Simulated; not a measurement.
Dynamic dipole polarisability and lines of the promethium ion Pm25+, [Kr]. Calculated with a radial shooting solver on a logarithmic mesh with Libxc functionals: scalar-relativistic Kohn-Sham, LB94 model potential, spin-polarised, spherical densities, finite nucleus; Fermi nuclear charge, rms radius of each element as measured or else 0.836 A^(1/3) + 0.57 fm. Time-dependent linear response with the Hartree and adiabatic LDA kernel, continuum included through the Sternheimer equations, no spin-orbit coupling, so fine structure and intercombination lines are absent. Lines are the poles of the dipole polarisability below minus the highest occupied eigenvalue, found on a grid refined at the orbital gaps; the lowest seven at most are given, and weak or close lines can be missed. The first line takes the name of the lowest orbital gap if no other gap lies below it; otherwise a line is named after a gap within 0.6 % of it, if that gap stands alone.

| photon energy (eV) | alpha (bohr^3) |
|---|---|
| 0 | 0.1350 |
| 45.699 | 0.1474 |
| 106.63 | 0.2595 |
| 167.56 | -0.4434 |
| 228.50 | -0.06910 |
| 289.43 | -0.01791 |
| 350.36 | 0.05344 |
| 411.29 | -0.001951 |
| 472.22 | -0.02721 |
| 533.16 | -0.01027 |
| 594.09 | 0.001820 |
| 655.02 | -0.0008033 |
| 715.95 | -0.009481 |
| 776.89 | -0.5699 |
| 837.82 | 0.01479 |
| 898.75 | 0.005810 |

Lines (eV, oscillator strength): 149.36 (8.301 nm, 4p-4d), f = 3.59; 361.11 (3.433 nm, 4p-5s), f = 0.630; 455.66 (2.721 nm, 4p-5d), f = 0.736; 489.35 (2.534 nm, 4s-5p), f = 0.327; 565.80 (2.191 nm, 4p-6s), f = 0.135; 615.56 (2.014 nm, 4p-6d), f = 0.329; 675.11 (1.837 nm, unassigned), f = 0.0853. Higher lines, where found, are left out when the end of the mesh affects them. Those listed give 94 % of the static polarisability (sum of f/w^2). Orbital energy gaps for comparison: 4p-4d 122.37 eV; 4p-5s 360.16 eV; 4p-5d 454.26 eV; 4s-5p 488.11 eV; 4p-6s 565.36 eV.

Cost: the run behind this needed 7 s of wall time on one thread (processor not recorded).
